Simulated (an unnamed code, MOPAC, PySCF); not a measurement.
Isomers of H4B2Si. Gas-phase values, no solvent. One relaxed conformer stands for each flexible species; it need not be the lowest. Strings in code marks are SMILES.

Quantity: vertical ionisation energy (energy after one electron is removed minus that of the parent at the parent's geometry), in eV. The restricted reference of `[H]/B=[SiH]\B` and `BB=[SiH2]` is unstable towards unrestricted orbitals.

Level 1: PBE-D3(BJ)/def2-TZVP // B3LYP-D3(BJ)/def2-TZVP (PySCF)
Level 2: PBE/6-31G* // B3LYP-D3(BJ)/def2-TZVP (PySCF)
Level 3: minus the HOMO energy of AM1 // B3LYP-D3(BJ)/def2-TZVP (MOPAC)
Level 4: HF/cc-pVQZ // B3LYP-D3(BJ)/def2-TZVP (unnamed code)

```json
[
 {"species": "`BB=[SiH2]`", "level 1": "___", "level 2": "___", "level 3": "___", "level 4": "6.92"},
 {"species": "`B1B[SiH2]1`", "level 1": "9.12", "level 2": "9.05", "level 3": "8.48", "level 4": "7.66"},
 {"species": "`[H]/B=[SiH]\\B`", "level 1": "8.38", "level 2": "8.30", "level 3": "8.29", "level 4": "6.86"}
]
```

Q: Some entries are withheld; supply them.

A: 
- `BB=[SiH2]`, level 1: 8.36
- `BB=[SiH2]`, level 2: 8.26
- `BB=[SiH2]`, level 3: 8.08
